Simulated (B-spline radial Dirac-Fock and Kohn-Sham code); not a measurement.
Dipole and non-dipole photoemission parameters of At⁺ 5p3/2

System: astatine as At⁺, configuration [Xe] 4f14 5d10 6s2 6p4; threshold 127.0 eV (orbital energy of the model). These are calculated numbers from an atomic code on a B-spline grid; the model is Dirac-Hartree-Slater photoionisation with a Latter tail; cross sections with all multipoles, angular parameters from the dipole term and its interference with E2.

For linearly polarised light dσ/dΩ = σ/(4π) [1 + β P₂(cos θ) + (δ + γ cos²θ) sin θ cos φ], with θ from the polarisation vector and φ the angle between the beam and the projection of the electron momentum on the plane normal to the polarisation.

| hν (eV) | σ (kb) | β | γ | δ |
| --- | --- | --- | --- | --- |
| 150 | 432 | 0.367 | 0.309 | -0.027 |
| 161 | 366 | 0.109 | 0.415 | -0.049 |
| 197 | 257 | -0.337 | 0.203 | -0.026 |
| 200 | 251 | -0.350 | 0.181 | -0.023 |
| 252 | 191 | -0.293 | -0.058 | 0.025 |
| 296 | 162 | -0.092 | -0.095 | 0.043 |
| 333 | ? | ? | ? | ? |
| 352 | 137 | 0.161 | -0.054 | 0.051 |
| 387 | 125 | 0.297 | -0.011 | 0.052 |
| 400 | 121 | 0.343 | 0.006 | 0.052 |
| 643 | 70.4 | 0.903 | 0.243 | 0.033 |
| 800 | 53.2 | 1.092 | 0.306 | 0.021 |
| 992 | 39.4 | 1.245 | 0.323 | 0.011 |
| 1000 | 39.0 | 1.251 | 0.322 | 0.011 |
| 1280 | 27.2 | 1.392 | 0.288 | 0.003 |
| 1486.9 | 21.6 | 1.464 | 0.247 | 0.000 |
| 1990 | 13.5 | 1.576 | 0.138 | -0.003 |
| 2710 | 7.97 | 1.663 | 0.021 | -0.002 |
| 3250 | 5.75 | 1.701 | -0.028 | 0.001 |
| 6260 | 1.58 | 1.769 | 0.077 | 0.013 |
| 10300 | 0.525 | 1.757 | 0.547 | 0.024 |
| 13600 | 0.271 | 1.727 | 0.953 | 0.032 |
| 15000 | 0.213 | 1.713 | 1.115 | 0.035 |

Question: Give the values at 333 eV.

Answer: σ = 145 kb, β = 0.080, γ = -0.073, δ = 0.050.
